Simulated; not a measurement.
Two isomers of C3H10BN: A = `CCBCN`, B = `BNC(C)C`.

Isolated molecules relaxed with PBE0-D4/def2-TZVP; ΔE leaves out vibrations. CBS: MP2 limit from def2 TZ/QZ plus the TZ coupled-cluster correction, frozen cores. DFT in def2-TZVPP. B3LYP here is the variant with VWN-RPA as its local correlation; programs differ in this. One conformer a species, not always the lowest.

A:

Z-matrix (Å, degrees):
```
C
C 1 1.523
H 1 1.093 2 112.0
H 1 1.093 2 111.4 3 -120.2
H 1 1.093 2 111.4 3 120.2
B 2 1.560 1 118.8 3 180.0
H 2 1.100 1 110.7 3 55.3
H 2 1.102 1 110.5 3 -57.5
C 6 1.555 2 123.2 1 -0.7
H 6 1.205 2 117.7 1 -178.0
N 9 1.452 6 116.1 2 169.4
H 9 1.114 6 102.9 2 -64.9
H 9 1.099 6 109.4 2 44.5
H 11 1.011 9 111.0 6 41.7
H 11 1.011 9 112.2 6 162.4
```

B:

```xyz
15

B    -1.033    0.829   -1.868
N    -0.858    0.177   -0.661
C     0.372    0.040    0.098
C     0.239    0.693    1.465
C     0.775   -1.422    0.216
H    -0.089    1.356   -2.384
H    -2.123    0.847   -2.364
H    -1.650   -0.271   -0.220
H     1.138    0.572   -0.474
H     1.173    0.618    2.026
H    -0.025    1.747    1.367
H    -0.542    0.200    2.053
H     0.893   -1.872   -0.772
H     1.716   -1.525    0.760
H     0.013   -1.990    0.759
```

Task: Which is lower in electronic energy at CCSD(T)/CBS, and by how much? (An estimate is asked.)

Result: the program gave: B, by 32.1 kcal/mol.

Task: Give E(B) − E(A) in kcal/mol with B2PLYP, CCSD/def2-TZVPP, ωB97M-V, B3LYP, MP2/def2-TZVPP, HF/def2-TZVPP, PBE-D4. (Best estimate.)

Result: Computed: B2PLYP -32.3, CCSD/def2-TZVPP -32.2, ωB97M-V -31.2, B3LYP -31.2, MP2/def2-TZVPP -33.6, HF/def2-TZVPP -31.1, PBE-D4 -30.6. None reverses the order clearly.

Largest T1 diagnostic: 0.011.

In def2-TZVPP, CCSD(T) changes the Hartree–Fock value by −1.8 kcal/mol (the triples alone add −0.6 kcal/mol) and MP2 changes it by −2.5 kcal/mol.

Wall-clock times of runs on species here (15 atoms): PBE-D4/def2-TZVPP single point (2 runs), 2.5 to 3.5 s each; PBE0-D4/def2-TZVPP single point (2 runs), 2.7 to 3.7 s each; B97M-V/def2-TZVPP single point, 8.5 s; PBE0-D4/def2-TZVP relaxation (2 runs), 14 to 43 s each; PBE0-D4/def2-TZVP vibrational analysis, 2.9 min; CCSD(T)/def2-TZVPP single point (2 runs), 11 to 16 min each. They ran on 4 threads of Arm Neoverse V1 or Arm Neoverse V2. The hosts were shared with other jobs. The program was a development build.
